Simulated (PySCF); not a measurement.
Here is a job for PySCF. It runs SeCl⁺ as a singlet, an excited state: the ground state is a triplet with one electron in each of the two π* orbitals. The RHF reference puts both electrons into one π* orbital, which breaks the axial symmetry.
```python
from pyscf import gto, scf, mcscf
import numpy

mol = gto.Mole()
mol.atom = '''
    Se   -0.000000   -0.000000   -0.679303
    Cl    0.000000    0.000000    1.358606
'''
mol.basis = '6-31g*'
mol.charge = 1
mol.spin = 0
mol.verbose = 4
mol.build()

mf = scf.RHF(mol)
mf.kernel()
mc = mcscf.CASSCF(mf, 3, 4)
mc.fix_spin_(ss=0.0)
mc.kernel()
occ = numpy.linalg.eigvalsh(mc.fcisolver.make_rdm1(mc.ci, mc.ncas, mc.nelecas))[::-1]
ss = mc.fcisolver.spin_square(mc.ci, mc.ncas, mc.nelecas)[0]
print('natural occupations', occ.round(4), ' <S^2>', round(ss, 4))
```

Problem. What is the computed number of basis functions (CASSCF(4,3)/6-31G* (PySCF))?

Solution. 50

Problem. Predict the total energy from CASSCF(4,3)/6-31G*.

Solution. -2858.6398 Eh

Problem. Predict the nuclear repulsion energy from CASSCF(4,3)/6-31G*.

Solution. 150.0874 Eh

Problem. Predict the SCF-reference Mulliken (on the basis functions themselves) charges in atom order from CASSCF(4,3)/6-31G*.

Solution. Se1 0.79, Cl2 0.21

Problem. Predict the SCF-reference HOMO energy from CASSCF(4,3)/6-31G*.

Solution. -17.43 eV
